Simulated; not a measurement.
The californium ion Cf72+, configuration [Ar] 3d8.

All-electron calculation, scalar-relativistic Kohn-Sham, exchange-only LDA, spin-polarised, spherical densities, point nucleus; open shells are filled with parallel spins first (spin-orbit coupling, left out, can overturn this in heavy ions). Program: a radial shooting solver on a logarithmic mesh with Libxc functionals.

Energy parts (Ry):
part                    energy
total              -55256.9204
kinetic             69032.5013
electron-nucleus  -130746.2585
Hartree              7071.5031
exchange             -614.6664

Orbitals (lengths in bohr, moments of r in powers of bohr):
orbital  occ.  eigenvalue (Ry)       <r^4>      <r^2>
1s up       1        -10364.56   1.379e-07  0.0002171
1s down     1        -10364.53   1.379e-07  0.0002171
2s up       1        -2291.625  0.00001803   0.003198
2s down     1        -2290.767  0.00001801   0.003196
2p up       3        -1928.128  0.00001754   0.002964
2p down     3        -1927.354  0.00001751   0.002962
3s up       1        -845.0933   0.0005703    0.01956
3s down     1        -844.0030   0.0005714    0.01958
3p up       3        -743.6024   0.0006860    0.02114
3p down     3        -742.5634   0.0006877    0.02116
3d up       5        -671.0705   0.0005007    0.01726
3d down     3        -669.8109   0.0005026    0.01729

The highest occupied level is 3d down at -9113.2 eV. Spin moment in Bohr magnetons: 2. Summed over all electrons, <r^2> = 0.3288 bohr^2, which gives a Langevin (diamagnetic) susceptibility term of -0.26 x 10^-6 cm^3/mol. For comparison, the ionisation energy in NIST's Atomic Spectra Database is 9090 eV (theoretical). In exact Kohn-Sham theory the highest level is minus the ionisation energy, but local and semilocal functionals leave it too shallow, through self-interaction and a potential that decays too fast; potentials with the right tail come closer. The density falls to 0.001 e/bohr^3 at r = 0.47 bohr.

Timing: the run behind this needed 0.15 s (wall time) on one thread (processor not recorded).
